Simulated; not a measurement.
Results of a calculation; reference values are marked as such.
Species: Bk IV. Configuration: [Rn] 5f8. Level of theory: Dirac Kohn-Sham, LDA (Slater exchange, Perdew-Wang correlation), spin-unpolarised, spherical densities, finite nucleus; open shells fill j = l - 1/2 first; Fermi nuclear charge, rms radius 5.82 fm (estimated from 0.836 A^(1/3) + 0.57 fm) (a radial shooting solver on a logarithmic mesh with Libxc functionals).

Spin-orbit splittings of the eigenvalues, e(l+1/2) - e(l-1/2), with zeta = 2 splitting/(2l+1) and mean radii in bohr:

[
 {"shell": "2p", "occ.": "6", "splitting (eV)": "4991", "zeta (eV)": "3327", "<r> j=l-1/2": "0.04178", "<r> j=l+1/2": "0.05271"},
 {"shell": "3p", "occ.": "6", "splitting (eV)": "1166", "zeta (eV)": "777.1", "<r> j=l-1/2": "0.1271", "<r> j=l+1/2": "0.1467"},
 {"shell": "3d", "occ.": "10", "splitting (eV)": "229.3", "zeta (eV)": "91.71", "<r> j=l-1/2": "0.1261", "<r> j=l+1/2": "0.1318"},
 {"shell": "4p", "occ.": "6", "splitting (eV)": "312.3", "zeta (eV)": "208.2", "<r> j=l-1/2": "0.2910", "<r> j=l+1/2": "0.3290"},
 {"shell": "4d", "occ.": "10", "splitting (eV)": "56.34", "zeta (eV)": "22.54", "<r> j=l-1/2": "0.3235", "<r> j=l+1/2": "0.3346"},
 {"shell": "4f", "occ.": "14", "splitting (eV)": "15.33", "zeta (eV)": "4.381", "<r> j=l-1/2": "0.3190", "<r> j=l+1/2": "0.3243"},
 {"shell": "5p", "occ.": "6", "splitting (eV)": "79.10", "zeta (eV)": "52.73", "<r> j=l-1/2": "0.6212", "<r> j=l+1/2": "0.7018"},
 {"shell": "5d", "occ.": "10", "splitting (eV)": "11.79", "zeta (eV)": "4.716", "<r> j=l-1/2": "0.7730", "<r> j=l+1/2": "0.8009"},
 {"shell": "5f", "occ.": "8", "splitting (eV)": "1.573", "zeta (eV)": "0.4493", "<r> j=l-1/2": "1.151", "<r> j=l+1/2": "1.184"},
 {"shell": "6p", "occ.": "6", "splitting (eV)": "13.05", "zeta (eV)": "8.700", "<r> j=l-1/2": "1.458", "<r> j=l+1/2": "1.694"}
]

The calculation behind this took 0.11 s on one thread (processor not recorded).
